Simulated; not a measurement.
AlFH$_{2}$OTe (`[OH][Al]([F])[TeH]`). The species carries charge 0 and has multiplicity 1. Te takes the def2 core potential.

```xyz
6

O     0.371    0.863    1.297
Al   -0.282   -0.484    0.530
F    -0.942   -1.656    1.472
Te   -0.347   -0.886   -1.949
H     0.781    1.599    0.847
H     0.418    0.565   -2.198
```

Question: List the harmonic frequencies (cm⁻¹, unscaled) at PBE0-D4/def2-TZVP. (Best estimate.)

Answer: Computed: 126, 178, 186, 231, 303, 340, 513, 601, 793, 945, 2151, 3974.

Question: Is this a minimum?

Answer: Yes, all 12 modes are real.

Question: Give the ideal-gas thermochemistry at 298.15 K and 1 bar (rigid rotor, harmonic oscillator; point group Cs, symmetry number 1).

Answer: Zero-point energy 61.8 kJ/mol; H(298) − E = 81.4 kJ/mol; entropy 348.0 J/(mol·K), of which translation 174.4, rotation 117.0, vibration 56.6; G(298) − E = -22.4 kJ/mol.

Question: And at 400, 500, 600, 800 and 1000 K?

Answer: 
| T (K) | H − E (kJ/mol) | S (J/mol/K) | G − E (kJ/mol) |
| --- | --- | --- | --- |
| 400 | 91.2 | 376.3 | -59.3 |
| 500 | 101.5 | 399.3 | -98.1 |
| 600 | 112.3 | 418.9 | -139.0 |
| 800 | 134.7 | 451.0 | -226.2 |
| 1000 | 157.9 | 477.0 | -319.0 |

Wall times of runs on this molecule (6 atoms): PBE0-D4/def2-TZVP relaxation, 34 s; PBE0-D4/def2-TZVP vibrational analysis, 97 s. They ran on 2 threads of Arm Neoverse V1. The hosts were shared, so the times are rough. The program was a development build.
